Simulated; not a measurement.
The zirconium ion Zr+, 39 electrons, occupied as [Kr] 4d2 5s1. All-electron calculation, scalar-relativistic Kohn-Sham, r2SCAN, spin-polarised, spherical densities, finite nucleus; open shells are filled with parallel spins first (spin-orbit coupling, left out, can overturn this in heavy ions); meta-GGA in the generalised Kohn-Sham scheme; Fermi nuclear charge, rms radius 4.2694 fm. Program: a radial shooting solver on a logarithmic mesh with Libxc functionals.

Local quantities along the radius. ELF = 1/(1 + alpha^2) is the electron localisation function; alpha = (tau - tau_W)/tau_unif compares the Pauli kinetic energy density with that of the uniform gas (summed over spins). tau is taken from the large components.

```
   r/bohr * ELF (the largest magnitude, 1, reaches the edge; | marks zero)
 0.001932 |                                                      *
 0.002577 |                                                      *
 0.003437 |                                                      *
 0.004584 |                                                      *
 0.006114 |                                                      *
 0.008154 |                                                      *
  0.01088 |                                                      *
  0.01439 |                                                      *
  0.01919 |                                                     *
   0.0256 |                                                  *
  0.03414 |                                        *
  0.04554 |                     *
  0.06074 |                *
  0.08101 |                            *
    0.108 |                                         *
   0.1441 |                                       *
   0.1922 |                    *
   0.2563 |                 *
   0.3419 |                                    *
    0.456 |                                          *
   0.6082 |                           *
   0.8112 |         *
    1.082 |                                  *
    1.432 |                                         *
    1.909 |                          *
    2.547 |              *
    3.397 |                      *
     4.53 |                        *
    6.042 |         *
    8.059 |*
```

On this mesh the ELF has minima near r = 0.061, 0.22, 0.81, 2.5 bohr, which separate the shells, and maxima near 0.12 (0.78), 0.46 (0.77), 1.4 (0.77), 3.9 (0.48).

Run time: the run behind this took 0.23 s of wall time on one thread (processor not recorded).
